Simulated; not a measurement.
**Isomers**

Structures of CH4BNSi, closed shell, relaxed at PBE0-D4/def2-TZVP (vibrations not checked; lower isomers may exist, and structures with a doubtful reference or unclear bonds are left out). Program: an electronic-structure code. Basis: def2-TZVPP. Cores are frozen in the correlated methods. B3LYP uses VWN-RPA correlation.

Q: Rank them by CCSD(T) energy, lowest first, and give each one's height above the lowest. Links in brackets join atoms within 1.22 times the sum of their covalent radii (1.1 for two metals). (An estimate is asked for; the value comes from the calculation.)
A.
CH₄BNSi ([BH][C][N][SiH3])
```
8
angstrom
B 0.1508 1.7396 -0.2808
C -0.3110 0.4524 -0.0451
N -0.7329 -0.6805 0.1698
Si 0.0795 -2.1965 -0.2094
H 0.4576 2.8568 -0.4397
H 1.4037 -1.9871 -0.8525
H 0.2246 -2.9189 1.0765
H -0.8339 -2.9392 -1.1097
```
B.
CH₄BNSi ([SiH2][C]1[BH][NH]1)
```
8
angstrom
Si -0.4642 1.0056 -0.6518
C 0.4596 -0.3099 0.0008
N 1.6455 -0.6165 0.6782
B 0.7109 -1.6112 0.7300
H -1.6241 0.5610 -1.4540
H 2.5222 -0.1501 0.8371
H 0.3020 2.1387 -1.2273
H 0.4808 -2.6948 1.1353
```
C.
CH₄BNSi ([BH2][C][N][SiH2])
```
8
angstrom
B 0.1744 2.1090 0.1567
C 0.0912 0.6498 0.0220
N -0.0050 -0.5240 -0.0656
Si 0.1771 -2.1972 -0.4141
H -0.3930 2.7843 -0.6436
H 0.8012 2.5585 1.0642
H 0.2725 -2.8216 0.9351
H -1.1183 -2.5589 -1.0547
```
D.
CH₄BNSi ([SiH3][C]1[BH][N]1)
```
8
angstrom
Si -0.5938 1.0731 -0.5537
C 0.3190 -0.3726 0.2037
N 1.5873 -0.6208 0.4481
B 0.6680 -1.6396 0.8214
H -1.3321 0.5581 -1.7329
H -1.5551 1.5673 0.4624
H 0.3502 2.1455 -0.9508
H 0.5567 -2.7110 1.3018
```

A: The calculation gives: D (0.0 kJ/mol), C (44.5 kJ/mol), B (95.7 kJ/mol), A (136.4 kJ/mol). Heights count from the lowest.

Q: Do PBE-D4, r2SCAN-D4, PBE0-D4, B3LYP-D4, wB97M-V, HF, MP2 give the same order? (Judge from chemistry; the calculation decides.)

A: The calculation gives: Lowest first: HF D < C < A < B. The others agree with CCSD(T).

The T1 diagnostic stays at or below 0.031. The T1 diagnostic is large here, which may signal multireference character or strong orbital relaxation, so CCSD(T) is less sure. The restricted Hartree–Fock reference is unstable towards an unrestricted one at one or more of these structures. A large double-excitation amplitude points to some diradical character; no triplet was computed.

For scale, one of the runs: CCSD(T)/def2-TZVPP, 191 basis functions, launched by `dft run in.yaml --threads 2 --pin off --events-out ev --progress --plain --max-ram 4352MiB`. Hardware: 2 CPU threads of an Intel Xeon Platinum 8259CL, shared host. Wall time 59 s; peak host memory 2 GiB.
